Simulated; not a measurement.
Results of a calculation; reference values are marked as such.
Valence configurations of neutral thorium (all share [Rn]). Level of theory: Dirac Kohn-Sham, PBE, spin-unpolarised, spherical densities, finite nucleus; open shells fill j = l - 1/2 first; Fermi nuclear charge, rms radius 5.7848 fm (a radial shooting solver on a logarithmic mesh with Libxc functionals). Energies are relative to 6d2 7s2; eigenvalues in eV.

valence              E (eV)  e(5f5/2)  e(6d3/2)  e(7p1/2)  e(7s1/2)
6d2 7s2               0.000         -    -3.263         -    -4.326
6d3 7s1               1.177         -    -2.610         -    -3.895
6d1 7s2 7p1           1.965         -    -4.728    -2.396    -5.345
5f0.5 6d1 7s1.5 7p1   2.056    -3.982    -3.953    -2.201    -4.951
6d2 7s1 7p1           2.717         -    -4.007    -2.124    -4.889
5f1 6d2 7s0.5 7p0.5   3.114    -0.912    -2.386    -1.588    -3.947
5f0.5 6d2 7s0.5 7p1   3.167    -2.905    -3.314    -1.955    -4.532
7s2 7p2               4.670         -         -    -3.070    -6.290

NIST lists [Rn] 6d2 7s2 as the ground configuration; this level of theory agrees among the configurations tried. The energies are those of spherical spin-averaged densities, not of single terms. No valid solution was reached for [Rn] 5f1.5 6d2 7s0.5; [Rn] 5f2 6d1 7s0.5 7p0.5.

Time and hardware: 10 timed runs behind this (2 unconverged or failed) lasted 0.2 to 1.9 s of wall time each (median 0.22 s), on one thread (processor not recorded).
